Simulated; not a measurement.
B4N3. Total charge 0; doublet. Geometry PBE-D4/def2-SVP, basis def2-TZVP.

Cartesian coordinates in Å:
```
B 0.017 0.348 0.099
B -0.100 -2.186 -0.616
B -1.085 2.452 0.023
B 1.288 2.011 1.233
N 0.079 1.719 0.485
N -0.160 -3.466 -0.978
N -0.039 -0.878 -0.246
```

```
run  HOMO (eV)  LUMO (eV)
  A      -7.48      -4.33
  B      -9.57      -2.14
  C      -6.48      -5.87
  D      -7.54      -3.89
  E      -6.60      -5.21
```

Another isomer (doublet) lies 5.46 eV lower at PBE0-D4/def2-TZVP; other spin states weren't run for this one.

HOMO and LUMO are taken over both spins.

**Question.** The runs used PBE, PBE0, r2SCAN, r2SCAN0, ωB97M-V. Estimate which is which.

**Answer.** A PBE0 (25 % exact exchange); B ωB97M-V (range-separated); C PBE (0 % exact exchange); D r2SCAN0 (25 % exact exchange); E r2SCAN (0 % exact exchange). Exact exchange lowers occupied and raises empty levels; among semilocal functionals meta-GGAs tend to open the gap a little, and such runs are hard to tell apart. The gap grows from 0.61 eV (PBE) to 7.43 eV (ωB97M-V). At r2SCAN0-D4/def2-TZVP the charge 0 doublet is spin-contaminated (final ⟨S²⟩ up to 0.93, 0.75 for a pure state).

Time and hardware: 5 timed runs behind this (inputs of 7 atoms) took 2.9 to 10 s of wall time each (median 8 s), on 4 threads of AMD EPYC 9R45. Of these: PBE-D4/def2-TZVP single point, 2.9 s; wB97M-V/def2-TZVP single point, 10 s. This isn't a like-for-like benchmark. The hosts were shared with other jobs. The program was a development build.
